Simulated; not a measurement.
Reactions of CH₂F₂OZn (`FC(F)[O][ZnH]`).

Isolated molecules relaxed with PBE0-D4/def2-TZVP; ΔE leaves out vibrations. CCSD(T)/CBS is the MP2 limit (def2-TZVPP, def2-QZVPP) plus CCSD(T) − MP2 in def2-TZVPP, frozen cores. This one scheme is used for every species. For Ga outer-core shells are correlated without core-valence functions, which leaves a few kJ/mol of doubt a bond. Scalar relativity is left out up to krypton. One conformer a species, not always the lowest.

Order these by ΔE at CCSD(T)/CBS, lowest first. (An estimate is asked.)
A. `FC(F)[O][ZnH]` + `OCF` → `FC[O][ZnH]` + `OC(F)F`
B. `FC(F)[O][ZnH]` + `BS` → `B[S][ZnH]` + `OC(F)F`
C. `FC(F)[O][ZnH]` + `C[SiH2]N` → `C[SiH2][NH][ZnH]` + `OC(F)F`
D. `FC(F)[O][ZnH]` + CH₃SH → `C[S][ZnH]` + `OC(F)F`
E. `FC(F)[O][ZnH]` + `NCF` → `FC[NH][ZnH]` + `OC(F)F`
F. `FC(F)[O][ZnH]` + `[SH][GaH2]` → `[ZnH][S][GaH2]` + `OC(F)F`

F (-8.2 kcal/mol), B (-4.4 kcal/mol), D (-2.3 kcal/mol), A (+2.5 kcal/mol), C (+8.3 kcal/mol), E (+13.4 kcal/mol).

Largest T1 diagnostic: 0.017, for `B[S][ZnH]`.

Wall-clock times of runs on species here: PBE0-D4/def2-TZVP vibrational analysis (12 runs), 7.5 s to 2.6 min each. They ran on 2 to 4 threads of various AMD EPYC, Arm Neoverse and Intel Xeon processors (where recorded). Some shared hosts; development build.
